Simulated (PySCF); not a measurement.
Isomers of C2H7F3OSi2.

All values: PBE0/def2-SVPD (PySCF) at GFN2-xTB geometries, gas phase, one conformer each. Core orbitals are frozen in the response; Δα² is half the sum of the squared differences of the principal polarisabilities.

Question: Rank by polarisability anisotropy Δα, highest first.
A. `[F:1][Si:2]([F:3])([F:4])[O:5][CH2:6][CH2:7][SiH3:8]` with Si2–O5–C6–C7 180°, O5–C6–C7–Si8 180°
B. `[F:1][CH2:2][C:3]([F:4])([F:5])[SiH2:6][O:7][SiH3:8]` with F1–C2–C3–F4 -119°, C2–C3–Si6–O7 178°, C3–Si6–O7–Si8 9°
C. `[OH:1][Si@H:2]([CH2:3][SiH3:4])[C:5]([F:6])([F:7])[F:8]` with H–O1–Si2–C3 158°, O1–Si2–C3–Si4 179°

Answer: A (3.78 Å³), C (2.81 Å³), B (2.29 Å³).

Question: Rank by dipole moment, lowest first.
A. `[CH3:1][O:2][SiH2:3][SiH2:4][C:5]([F:6])([F:7])[F:8]` with C1–O2–Si3–Si4 180°, O2–Si3–Si4–C5 180°
B. `[OH:1][Si@H:2]([CH2:3][SiH3:4])[C:5]([F:6])([F:7])[F:8]` with H–O1–Si2–C3 158°, O1–Si2–C3–Si4 179°
C. `[F:1][Si:2]([F:3])([F:4])[O:5][CH2:6][CH2:7][SiH3:8]` with Si2–O5–C6–C7 180°, O5–C6–C7–Si8 180°
D. `[OH:1][SiH2:2][CH2:3][SiH2:4][C:5]([F:6])([F:7])[F:8]` with H–O1–Si2–C3 -61°, O1–Si2–C3–Si4 77°, Si2–C3–Si4–C5 -63°
E. `[F:1][CH2:2][C:3]([F:4])([F:5])[SiH2:6][O:7][SiH3:8]` with F1–C2–C3–F4 -119°, C2–C3–Si6–O7 178°, C3–Si6–O7–Si8 9°

Answer: E (0.23 D), B (2.14 D), D (2.64 D), C (3.00 D), A (3.86 D).

Question: Rank by HOMO–LUMO gap, highest first.
A. `[OH:1][Si@H:2]([CH2:3][SiH3:4])[C:5]([F:6])([F:7])[F:8]` with H–O1–Si2–C3 158°, O1–Si2–C3–Si4 179°
B. `[F:1][CH2:2][C:3]([F:4])([F:5])[SiH2:6][O:7][SiH3:8]` with F1–C2–C3–F4 -119°, C2–C3–Si6–O7 178°, C3–Si6–O7–Si8 9°
C. `[F:1][C:2]([F:3])([F:4])[SiH2:5][O:6][CH2:7][SiH3:8]` with C2–Si5–O6–C7 179°, Si5–O6–C7–Si8 -90°
D. `[F:1][Si:2]([F:3])([F:4])[O:5][CH2:6][CH2:7][SiH3:8]` with Si2–O5–C6–C7 180°, O5–C6–C7–Si8 180°
E. `[OH:1][SiH2:2][CH2:3][SiH2:4][C:5]([F:6])([F:7])[F:8]` with H–O1–Si2–C3 -61°, O1–Si2–C3–Si4 77°, Si2–C3–Si4–C5 -63°
F. `[CH3:1][O:2][SiH2:3][SiH2:4][C:5]([F:6])([F:7])[F:8]` with C1–O2–Si3–Si4 180°, O2–Si3–Si4–C5 180°

Answer: D (9.40 eV), A (8.81 eV), E (8.69 eV), B (8.14 eV), C (7.77 eV), F (7.57 eV).

All values together:

| SMILES | μ (D) | HOMO (eV) | LUMO (eV) | α (Å³) | Δα (Å³) |
| --- | --- | --- | --- | --- | --- |
| F[Si](F)(F)OCC[SiH3] | 3.00 | -9.45 | -0.04 | 11.35 | 3.78 |
| CO[SiH2][SiH2]C(F)(F)F | 3.86 | -8.57 | -1.01 | 12.82 | 3.74 |
| O[SiH2]C[SiH2]C(F)(F)F | 2.64 | -8.69 | 0.00 | 12.21 | 2.76 |
| O[Si@H](C[SiH3])C(F)(F)F | 2.14 | -9.02 | -0.21 | 12.19 | 2.81 |
| FC(F)(F)[SiH2]OC[SiH3] | 3.85 | -8.20 | -0.43 | 12.38 | 2.92 |
| FCC(F)(F)[SiH2]O[SiH3] | 0.23 | -8.38 | -0.23 | 11.83 | 2.29 |

Conformers: `[F:1][Si:2]([F:3])([F:4])[O:5][CH2:6][CH2:7][SiH3:8]` with Si2–O5–C6–C7 180°, O5–C6–C7–Si8 180°; `[CH3:1][O:2][SiH2:3][SiH2:4][C:5]([F:6])([F:7])[F:8]` with C1–O2–Si3–Si4 180°, O2–Si3–Si4–C5 180°; `[OH:1][SiH2:2][CH2:3][SiH2:4][C:5]([F:6])([F:7])[F:8]` with H–O1–Si2–C3 -61°, O1–Si2–C3–Si4 77°, Si2–C3–Si4–C5 -63°; `[OH:1][Si@H:2]([CH2:3][SiH3:4])[C:5]([F:6])([F:7])[F:8]` with H–O1–Si2–C3 158°, O1–Si2–C3–Si4 179°; `[F:1][C:2]([F:3])([F:4])[SiH2:5][O:6][CH2:7][SiH3:8]` with C2–Si5–O6–C7 179°, Si5–O6–C7–Si8 -90°; `[F:1][CH2:2][C:3]([F:4])([F:5])[SiH2:6][O:7][SiH3:8]` with F1–C2–C3–F4 -119°, C2–C3–Si6–O7 178°, C3–Si6–O7–Si8 9°.

Run times: 6 timed runs behind this (TDDFT PBE0/def2-SVPD; inputs of 15 atoms) needed 54 s to 2.3 min of wall time each (median 63 s), on one thread of Intel Xeon Platinum 8259CL or Intel Xeon at 2.5 GHz. The hosts were shared, so the times are rough.
